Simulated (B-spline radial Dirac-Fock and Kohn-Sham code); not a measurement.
# K-line shifts caused by a second vacancy in Cf⁴⁰⁺

System: the Cf⁴⁰⁺ ion in the configuration [Kr] 4d10 4f12.

Model: relaxed Dirac-Fock hole states (ΔSCF) with Breit and QED corrections and a finite nucleus. Program: a radial atomic solver. Each two-hole energy is an average over J within one jj subconfiguration, not an observable level; in light atoms, where LS coupling holds, the j-resolved values are not observed lines, and for a K spectator the Kα1 hypersatellite is nearly forbidden. The model has no electron correlation.

Lines without a spectator: Kα2 (K-L2) 109847.9 eV, Kα1 (K-L3) 115055.5 eV, Kβ3 (K-M2) 128642.0 eV, Kβ1 (K-M3) 129879.1 eV. Shifts in eV with one spectator hole (a dash: not computed, or left out as unreliable):

```tsv
spectator hole	Kα2	Kα1	Kβ3	Kβ1
K (1s)	+1577.0	+1808.5	+2079.3	+2136.0
L2 (2p1/2)	+232.6	+348.1	–	+580.3
L3 (2p3/2)	+116.7	+150.1	+333.5	–
M2 (3p1/2)	–	+62.7	+102.9	+124.1
M3 (3p3/2)	+21.37	–	+67.4	+72.7
M4 (3d3/2)	+6.29	+4.92	–	–
M5 (3d5/2)	-0.31	+6.42	–	–
```
